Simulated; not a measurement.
The numbers below are computed, except where a source is named.
Species: U57+. Configuration: [Ar] 3d10 4s2 4p5 (the NIST ground configuration).

Code: a radial shooting solver on a logarithmic mesh with Libxc functionals. Model: Dirac Kohn-Sham, LB94 model potential, spin-unpolarised, spherical densities, finite nucleus; open shells fill j = l - 1/2 first; Fermi nuclear charge, rms radius 5.8571 fm.

Energy parts (eV):
part                   energy
kinetic             864545.74
electron-nucleus  -1671316.63
Hartree             122850.95
(The LB94 potential has no energy functional, so no total or exchange-correlation energy is given.)

Orbitals (lengths in bohr, moments of r in powers of bohr; <r^-3> diverges for s and p1/2):
| orbital | occ. | eigenvalue (eV) | <r^-3> | small-component weight |
|---|---|---|---|---|
| 1s1/2 | 2 | -119281.0 | - | 1.27e-01 |
| 2s1/2 | 2 | -24953.42 | - | 3.01e-02 |
| 2p1/2 | 2 | -24226.55 | - | 3.03e-02 |
| 2p3/2 | 4 | -20363.76 | 35630 | 2.57e-02 |
| 3s1/2 | 2 | -8611.364 | - | 1.06e-02 |
| 3p1/2 | 2 | -8282.067 | - | 1.06e-02 |
| 3p3/2 | 4 | -7363.487 | 9174 | 9.27e-03 |
| 3d3/2 | 4 | -6845.382 | 1640 | 9.12e-03 |
| 3d5/2 | 6 | -6655.981 | 1263 | 8.79e-03 |
| 4s1/2 | 2 | -4141.525 | - | 4.78e-03 |
| 4p1/2 | 2 | -3996.274 | - | 4.72e-03 |
| 4p3/2 | 3 | -3683.903 | 3233 | 4.27e-03 |

The highest occupied level is 4p3/2 at -3683.9 eV. Summed over all electrons, <r^2> = 1.141 bohr^2, which gives a Langevin (diamagnetic) susceptibility term of -0.904 x 10^-6 cm^3/mol.

The run behind this took 0.17 s of wall time on one thread (processor not recorded).
